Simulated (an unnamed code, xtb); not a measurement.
Ranking isomers of C2H2OSn+

3 gas-phase structures of C2H2OSn+, found in a search over its isomers (lower ones may exist). Each was relaxed with GFN2-xTB:

A. a doublet given by its coordinates
B. a doublet given by its coordinates
C. the doublet with the links of `[H]/[C]=C\[O+]=[Sn]`

A (Å):

```xyz
6

C    -1.1324   -0.1751   -0.3225
C    -0.9872    1.1102   -0.7357
O    -1.2833   -1.2552   -0.0071
Sn   -2.6323    0.9499   -2.5324
H    -1.2894    1.8592    0.0094
H     0.0092    1.3434   -1.1359
```

Close contacts (Å): C1–C2 1.36, C1–O3 1.14, C2–Sn4 2.44, C2–H5 1.10, C2–H6 1.10.

B (Å):

```yaml
atoms:
  - { symbol: C, position_ang: [-0.7634, -1.5837, 0.1416] }
  - { symbol: C, position_ang: [-0.7538, -0.3119, 0.0795] }
  - { symbol: O, position_ang: [-0.7445, 0.9030, 0.0204] }
  - { symbol: Sn, position_ang: [-0.7285, 3.0076, -0.0803] }
  - { symbol: H, position_ang: [0.0958, -2.1907, -0.1132] }
  - { symbol: H, position_ang: [-1.6301, -2.1515, 0.4531] }
```

Close contacts (Å): C1–C2 1.27, C2–O3 1.22, O3–Sn4 2.11, C1–H5 1.08, C1–H6 1.08.

Which do you expect lowest at r2SCAN-D4/def2-SVP//GFN2-xTB, and how would the others follow?

Calculated order at r2SCAN-D4/def2-SVP//GFN2-xTB: A (0.0), B (8.2), C (37.3) kcal/mol.

Energies above the lowest of each column, in kcal/mol; the last columns are at r2SCAN-D4/def2-SVP geometries and were run for some of them only (a dash: not run or not comparable):

```tsv
structure	GFN2-xTB	HF/STO-3G	r2SCAN-D4/def2-SVP//GFN2-xTB	r2SCAN-D4/def2-SVP	CCSD(T)/def2-SVP
A	7.0	2.3	0.0	0.0	0.0
B	0.0	0.0	8.2	7.7	8.4
C	27.5	12.0	37.3	–	–
```

CCSD(T)/def2-SVP puts A lowest of those it was run on; GFN2-xTB picks B, HF/STO-3G picks B. Some further structures that were screened fall inside this span and aren't listed. Flexible structures stand in one conformer each, not always the lowest. Frequencies (r2SCAN-D4/def2-SVP) were run for A, B alone. Open shells are spin-unrestricted, some with notable spin contamination. Atoms past krypton carry core potentials in the def2 sets, without spin–orbit terms.

Programs: unnamed code, xtb 6.7.1.

Wall times with 6 atoms in the input: unnamed code (14 runs), 4.8 s to 2.7 min each. They ran on one thread of Arm Neoverse V1. The hosts were shared with other jobs. The unnamed code was a development build.
